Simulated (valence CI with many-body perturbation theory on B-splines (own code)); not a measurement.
**E1 transitions of Fr V**

Calculated by relativistic CI+MBPT: five valence electrons over a frozen Dirac-Fock core [Xe] 4f14 5d10, a basis of 11 s, 11 p, 10 d, 8 f, 5 g, 2 h functions for each j, with the one-electron correlation potential Σ1, the two-electron term Σ2, the three-electron term Σ3, Breit, model QED; selected CI, second order for the rest, scaled by the run's own slope (own B-spline code, finite nucleus).

No measured levels were compared; by estimate levels hold to about 250 cm⁻¹ or 0.2 % of their energy and the worst to 1 %, as in measured heavy ions of charge 2 to 7; those with d or f electrons hold less well. Among the levels kept, up to 2000 cm⁻¹ of a level comes from second order outside the variational space, and about a tenth of that is noise between levels of different J, which matters for small intervals. The list stops below the first excitations out of the core.

Lines 101 to 150 of 598 in falling wavelength, among levels below 311770 cm⁻¹, chosen from the strongest by gf and those to the six lowest levels. Wavelengths and rates use the calculated energies, so an error of 300 cm⁻¹ moves a line at 230.9 nm by 0.69 % and its rate by three times that or more. Electric multipoles are in the length gauge, E1 and E2 with the static RPA response of the core. Weak lines are less certain than strong ones. Lines between different terms over intervals too small for the method are left out, as are lines whose strength nearly cancels. Where a level lies close to another of its J and parity, the split of strength between their lines is uncertain. The highest levels of a list are the least certain.

Levels are named by their leading jj configuration (3d3/2^4 stands for four electrons in 3d with j = 3/2), which in mixed levels can hold well under half, so a name can repeat and another be missing. Letters in brackets count levels of one name in rising energy.

```
λ vac (nm)                               Upper                               Lower   A (s⁻¹)  S (a.u.) with core polarisation  S without
     230.9          (6s^2 6p3/2^2 7p1/2) J=5/2      (6s^2 6p3/2^2 6d5/2) J=3/2 [a]  1.01e+08                         3.66e+00   3.84e+00
     230.1      (6s^2 6p1/2 6p3/2 7p3/2) J=7/2            (6s 6p1/2 6p3/2^3) J=5/2  2.63e+07                         1.27e+00   1.34e+00
     229.2  (5f7/2 6s^2 6p1/2 6p3/2) J=7/2 [a]          (6s^2 6p1/2^2 6d5/2) J=5/2  1.34e+07                         6.36e-01   7.57e-01
     228.6         (6s^2 6p1/2 6p3/2 8s) J=3/2  (6s^2 6p1/2 6p3/2 7p3/2) J=5/2 [b]  2.23e+07                         5.26e-01   5.23e-01
     228.5  (6s^2 6p1/2 6p3/2 7p3/2) J=1/2 [a]         (6s^2 6p1/2 6p3/2 7s) J=1/2  5.02e+07                         5.92e-01   6.01e-01
     227.5          (5f7/2 6s^2 6p3/2^2) J=5/2            (6s 6p1/2 6p3/2^3) J=5/2  4.26e+07                         1.49e+00   1.57e+00
     226.1  (6s^2 6p1/2 6p3/2 7p1/2) J=3/2 [b]  (6s^2 6p1/2 6p3/2 6d3/2) J=1/2 [b]  3.37e+07                         7.70e-01   7.76e-01
     225.2  (6s^2 6p1/2 6p3/2 7p3/2) J=3/2 [c]     (6s^2 6p1/2 6p3/2 7s) J=3/2 [c]  6.28e+07                         1.42e+00   1.50e+00
     224.8  (6s^2 6p1/2 6p3/2 7p1/2) J=3/2 [a]  (6s^2 6p1/2 6p3/2 6d3/2) J=5/2 [b]  4.72e+07                         1.06e+00   1.07e+00
     224.4          (6s^2 6p1/2^2 7p3/2) J=3/2          (6s 6p1/2^2 6p3/2^2) J=1/2  1.19e+08                         2.65e+00   2.80e+00
     222.4  (6s^2 6p1/2 6p3/2 7p3/2) J=3/2 [a]         (6s^2 6p1/2 6p3/2 7s) J=1/2  1.06e+08                         2.30e+00   2.40e+00
     221.9          (6s^2 6p1/2^2 8d3/2) J=3/2  (6s^2 6p1/2 6p3/2 7p3/2) J=1/2 [b]  3.83e+07                         8.25e-01   8.54e-01
     220.8          (6s^2 6p3/2^2 7p3/2) J=5/2      (6s^2 6p3/2^2 6d3/2) J=3/2 [b]  4.61e+07                         1.47e+00   1.53e+00
     220.0          (6s^2 6p1/2^2 7d3/2) J=3/2      (5f7/2 6s^2 6p1/2 6p3/2) J=3/2  3.47e+07                         7.29e-01   7.36e-01
     219.9      (6s^2 6p1/2 6p3/2 7p1/2) J=5/2  (6s^2 6p1/2 6p3/2 6d5/2) J=3/2 [b]  7.57e+07                         2.39e+00   2.49e+00
     217.7  (6s^2 6p1/2 6p3/2 7p3/2) J=3/2 [c]            (6s 6p1/2 6p3/2^3) J=5/2  2.45e+07                         4.99e-01   4.83e-01
     216.8      (5f7/2 6s 6p1/2^2 6p3/2) J=7/2      (5f7/2 6s^2 6p3/2^2) J=7/2 [a]  1.24e+07                         4.97e-01   5.06e-01
     215.2          (5f5/2 6s^2 6p3/2^2) J=1/2         (6s^2 6p1/2 6p3/2 7s) J=1/2  4.96e+07                         4.88e-01   5.44e-01
     215.2          (6s^2 6p3/2^2 7p3/2) J=7/2             (6s^2 6p3/2^2 7s) J=5/2  2.55e+08                         1.00e+01   1.04e+01
     215.0      (5f5/2 6s 6p1/2^2 6p3/2) J=7/2  (6s^2 6p1/2 6p3/2 7p3/2) J=5/2 [a]  2.47e+07                         9.70e-01   1.01e+00
     215.0  (6s^2 6p1/2 6p3/2 7p1/2) J=3/2 [b]     (6s^2 6p1/2 6p3/2 7s) J=3/2 [a]  2.25e+08                         4.42e+00   4.56e+00
     214.6  (6s^2 6p1/2 6p3/2 7p3/2) J=5/2 [b]     (6s^2 6p1/2 6p3/2 7s) J=3/2 [c]  1.72e+08                         5.03e+00   5.26e+00
     214.4          (6s^2 6p3/2^2 7p3/2) J=5/2             (6s^2 6p3/2^2 7s) J=5/2  7.95e+07                         2.32e+00   2.45e+00
     214.3      (6s^2 6p1/2 6p3/2 6f5/2) J=3/2      (6s^2 6p3/2^2 6d5/2) J=3/2 [b]  7.63e+07                         1.48e+00   1.51e+00
     214.3          (5f5/2 6s^2 6p3/2^2) J=3/2     (6s^2 6p1/2 6p3/2 7s) J=3/2 [a]  2.43e+07                         4.71e-01   4.64e-01
     212.4  (6s^2 6p1/2 6p3/2 7p3/2) J=3/2 [a]         (6s^2 6p1/2 6p3/2 7s) J=5/2  8.24e+07                         1.56e+00   1.65e+00
     212.4             (6s^2 6p1/2^2 8s) J=1/2      (5f7/2 6s^2 6p1/2 6p3/2) J=3/2  2.16e+08                         2.04e+00   2.02e+00
     212.1      (6s^2 6p1/2 6p3/2 6f5/2) J=3/2      (6s^2 6p3/2^2 6d5/2) J=5/2 [b]  5.17e+07                         9.74e-01   9.61e-01
     211.7      (5f5/2 6s 6p1/2^2 6p3/2) J=5/2  (6s^2 6p1/2 6p3/2 7p3/2) J=5/2 [a]  2.22e+07                         6.23e-01   6.42e-01
     210.9  (6s^2 6p1/2 6p3/2 7p1/2) J=3/2 [b]  (6s^2 6p1/2 6p3/2 6d3/2) J=3/2 [b]  4.30e+07                         7.96e-01   7.94e-01
     209.9      (6s^2 6p1/2 6p3/2 7d3/2) J=7/2      (5f7/2 6s^2 6p3/2^2) J=7/2 [a]  2.86e+07                         1.04e+00   1.04e+00
     209.3      (6s^2 6p1/2 6p3/2 7d3/2) J=1/2  (6s^2 6p1/2 6p3/2 7p3/2) J=3/2 [b]  8.79e+07                         7.95e-01   7.87e-01
     208.4  (6s^2 6p1/2 6p3/2 7p3/2) J=3/2 [b]         (6s^2 6p1/2 6p3/2 7s) J=1/2  8.96e+07                         1.60e+00   1.66e+00
     208.0         (6s^2 6p1/2 6p3/2 8s) J=3/2  (6s^2 6p1/2 6p3/2 7p3/2) J=3/2 [b]  9.88e+07                         1.76e+00   1.76e+00
     207.8  (6s^2 6p1/2 6p3/2 7p3/2) J=5/2 [b]            (6s 6p1/2 6p3/2^3) J=5/2  9.60e+07                         2.55e+00   2.54e+00
     206.2      (6s^2 6p1/2 6p3/2 7d5/2) J=7/2          (5f7/2 6s^2 6p3/2^2) J=5/2  3.74e+07                         1.29e+00   1.34e+00
     206.0          (6s^2 6p1/2^2 7d5/2) J=5/2      (5f7/2 6s^2 6p1/2 6p3/2) J=3/2  2.53e+08                         6.56e+00   6.79e+00
     205.1          (6s^2 6p1/2^2 8d3/2) J=3/2  (6s^2 6p1/2 6p3/2 7p3/2) J=5/2 [b]  5.54e+07                         9.44e-01   9.45e-01
     204.6      (6s^2 6p1/2 6p3/2 7p1/2) J=5/2  (6s^2 6p1/2 6p3/2 6d3/2) J=5/2 [b]  6.49e+07                         1.64e+00   1.67e+00
     204.1  (6s^2 6p1/2 6p3/2 7d3/2) J=5/2 [b]  (6s^2 6p1/2 6p3/2 7p3/2) J=5/2 [b]  6.65e+07                         1.67e+00   1.69e+00
     204.1      (6s^2 6p1/2 6p3/2 7d5/2) J=5/2  (6s^2 6p1/2 6p3/2 7p3/2) J=3/2 [b]  1.77e+08                         4.45e+00   4.56e+00
     203.9  (6s^2 6p1/2 6p3/2 7p3/2) J=1/2 [a]  (6s^2 6p1/2 6p3/2 6d3/2) J=1/2 [b]  8.90e+07                         7.45e-01   7.73e-01
     203.6         (6s^2 6p1/2 6p3/2 8s) J=1/2  (6s^2 6p1/2 6p3/2 7p3/2) J=3/2 [b]  1.12e+08                         9.37e-01   9.26e-01
     201.2  (6s^2 6p1/2 6p3/2 7p3/2) J=3/2 [a]  (6s^2 6p1/2 6p3/2 6d5/2) J=5/2 [b]  1.50e+08                         2.42e+00   2.37e+00
     200.9      (6s^2 6p1/2 6p3/2 7p3/2) J=7/2         (6s^2 6p1/2 6p3/2 7s) J=5/2  5.59e+08                         1.79e+01   1.86e+01
     200.7  (6s^2 6p1/2 6p3/2 7p3/2) J=3/2 [b]     (6s^2 6p1/2 6p3/2 7s) J=3/2 [b]  5.40e+07                         8.63e-01   8.43e-01
     200.6      (5f7/2 6s 6p1/2^2 6p3/2) J=5/2  (6s^2 6p1/2 6p3/2 7p3/2) J=3/2 [c]  4.58e+07                         1.09e+00   1.11e+00
     200.1          (6s^2 6p3/2^2 7p1/2) J=3/2          (6s^2 6p3/2^2 6d3/2) J=1/2  1.16e+08                         1.84e+00   1.84e+00
     200.1          (5f7/2 6s^2 6p3/2^2) J=5/2     (6s^2 6p1/2 6p3/2 7s) J=3/2 [b]  2.83e+07                         6.72e-01   7.09e-01
     199.2  (6s^2 6p1/2 6p3/2 7d3/2) J=5/2 [a]  (6s^2 6p1/2 6p3/2 7p3/2) J=3/2 [a]  3.21e+07                         7.53e-01   7.78e-01
```

Timing: the calculation behind this took 12 min of wall time on one thread of Intel Xeon at 2.3 GHz. The host was shared with other jobs.
